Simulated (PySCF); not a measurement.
Ga2(mu-H)2(F)4 (F4Ga2H2), SMILES [F][GaH][F].[F][GaH][F] (of the two monomers; the molecule is their bridged dimer), neutral, multiplicity 1.

Coordinates come from a TPSSh-D3(BJ)/def2-SVP optimisation. The isomer is the one that the SMILES or the coordinates give; other isomers of the formula were not compared.

All values below come from TPSSh-D3(BJ)/def2-SVP (PySCF).

Frequencies are harmonic and unscaled.

Task: List the normal modes with their intensities. (Estimate from the structure and the level; the computed values follow.)

Result: 
```tsv
mode	ν (cm⁻¹)	IR (km/mol)	moving atoms (share of kinetic energy)
1	51	5.9	F 88 %, Ga 8 %
2	114	10.7	F 86 %, Ga 11 %
3	130	0.0	F 72 %, Ga 28 %
4	182	0.0	F 87 %, Ga 13 %
5	241	0.0	Ga 81 %, F 16 %
6	247	55.1	F 81 %, Ga 18 %
7	341	0.0	F 66 %, H 17 %, Ga 17 %
8	428	22.3	F 72 %, Ga 16 %, H 12 %
9	476	346.1	F 70 %, Ga 22 %, H 8 %
10	505	0.0	F 81 %, Ga 15 %
11	549	0.0	H 76 %, F 24 %
12	550	182.6	H 85 %, Ga 9 %
13	566	0.0	H 90 %
14	571	99.7	H 85 %, F 13 %
15	714	94.3	F 79 %, Ga 20 %
16	715	0.0	F 79 %, Ga 20 %
17	2113	115.0	H 99 %
18	2114	0.0	H 99 %
```
